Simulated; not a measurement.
Reaction (hydrogenolysis of a C–C bond): `CC([SiH3])BF` + H₂ → `FBC[SiH3]` + CH₄

Program: an electronic-structure code. Geometries: PBE0-D4/def2-TZVP. ΔE: electronic, gas phase. CBS: MP2 limit from def2 TZ/QZ plus the TZ coupled-cluster correction, frozen cores. This one scheme is used for every species. Functionals use def2-TZVPP. One conformer a species, not always the lowest.

| level | ΔE (kJ/mol) |
| --- | --- |
| r2SCAN0-D4 | -86.4 |
| PBE0 | -89.4 |
| CAM-B3LYP | -94.3 |
| LC-ωPBE | -89.4 |
| HF/def2-SVP | -105.9 |
| CCSD/def2-SVP | -85.9 |
| HF/def2-TZVPP | -106.3 |
| CCSD(T)/def2-TZVPP | -82.8 |

**Question.** What does CCSD(T)/CBS give? (Best estimate.)

**Answer.** The program gave: -81.9 kJ/mol. The listed levels differ from it by -4.5, -7.5, -12.4, -7.5, -24.0, -4.0, -24.4, -0.9 kJ/mol.

**Question.** What do rigid-rotor, harmonic-oscillator terms from PBE0-D4/def2-TZVP frequencies (298.15 K, 1 bar) make of the CCSD(T)/CBS value? (Best estimate.)

**Answer.** Computed: ΔZPE = +16.9 kJ/mol, ΔH = -67.7 kJ/mol, ΔS = 24 J/(mol·K), ΔG = -75.0 kJ/mol.

Largest T1 diagnostic among the species: 0.012.

The D4 term adds +10.8 kJ/mol with B3LYP and +5.9 kJ/mol with PBE0; it sums over pairs of atoms, weighted by their polarisabilities, and B3LYP, whose exchange is more repulsive, gets the larger term. Leaving LDA and LC-ωPBE aside and taking each functional with its dispersion term where it has one, the values, not all of them listed here, spread over 17.5 kJ/mol, from B97M-V to revPBE-D4. LDA lies +10.4 kJ/mol from PBE without D4. In def2-TZVPP, CCSD(T) changes the Hartree–Fock value by +23.5 kJ/mol (the triples alone add +4.5 kJ/mol) and MP2 changes it by +26.9 kJ/mol.

B3LYP here is the variant with VWN-RPA as its local correlation; programs differ in this.

CCSD(T)/CBS has its own doubt, a few kJ/mol and more with outer-core shells, so smaller differences from it don't rank the levels.

Wall times of runs on species here (2 to 13 atoms): revPBE-D4/def2-TZVPP single point (4 runs), 0.1 to 2.6 s each; PBE0-D4/def2-TZVPP single point (4 runs), 0.05 to 3.6 s each; r2SCAN0-D4/def2-TZVPP single point (4 runs), 0.15 to 6 s each; LC-wPBE/def2-TZVPP single point (2 runs), 3 to 3.5 s each; PBE0-D4/def2-TZVP relaxation (4 runs), 0.15 to 38 s each; PBE0-D4/def2-TZVP vibrational analysis (4 runs), 0.15 s to 2.5 min each. They ran on 2 to 4 threads of Arm Neoverse V1 or Intel Xeon 6975P-C (where recorded). Some hosts were shared, so the times are rough. The program was a development build.
